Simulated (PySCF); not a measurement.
SMILES [SiH3][C@@H]1CC[Si@@H]1[SiH2]Cl, C$_{3}$H$_{11}$ClSi$_{3}$

Geometry (Å), atoms numbered from 1 in this order:
```xyz
18

Si   -0.8559    1.8558   -0.8064
C    -0.5891   -0.0056   -1.0631
C    -1.6227   -0.8979   -0.3371
C    -0.7419   -1.4951    0.7698
Si    0.8421   -0.8759   -0.1086
Si    2.3664    0.3131    1.1504
Cl    4.0158    0.6571    0.0255
H    -1.0195    2.1357    0.6244
H     0.3052    2.5835   -1.3252
H    -2.0659    2.2882   -1.5142
H    -0.5785   -0.1977   -2.1378
H    -1.9923   -1.6791   -1.0008
H    -2.4857   -0.3521    0.0458
H    -0.8777   -2.5641    0.9104
H    -0.9251   -1.0158    1.7297
H     1.4378   -1.9526   -0.9296
H     2.8458   -0.4181    2.3270
H     1.9323    1.6269    1.6279
```

The calculation used TDDFT PBE0/def2-SVPD circular dichroism and optical rotation, one conformer, gas phase in PySCF 2.14.0. Geometry: GFN2-xTB.

The molecule is flexible and this is one conformer; a measurement averages over conformers.

(1) Draw the ECD and absorption spectra from the lowest 12 states, each a Gaussian of half-width 0.2 eV at 1/e height.

Answers

(1) 
```csv
E (eV),λ (nm),Δε (L mol⁻¹ cm⁻¹),ε (L mol⁻¹ cm⁻¹)
5.15,241,-0.01,2.81
5.30,234,-0.29,68.3
5.45,227,-2.34,546
5.60,221,-7.26,1580
5.75,215,-14.53,2650
5.90,210,-18.55,4060
6.05,205,+3.36,3890
6.20,200,+32.82,3590
6.35,195,+45.95,4720
6.50,191,+39.46,4430
6.65,186,+22.66,2170
6.80,182,+14.05,1380
6.95,178,-1.63,4020
7.10,175,-43.64,11000
```
Δε uses R in velocity form, ε uses f in length form. Only the states computed contribute, so the short-wavelength end is incomplete.

Time and hardware: the PySCF run behind this (18 atoms in its input) took 2.1 min (wall time) on one thread of Arm Neoverse V2, with a peak memory of 1.1 GiB. The host was shared with other jobs, which can slow a run.
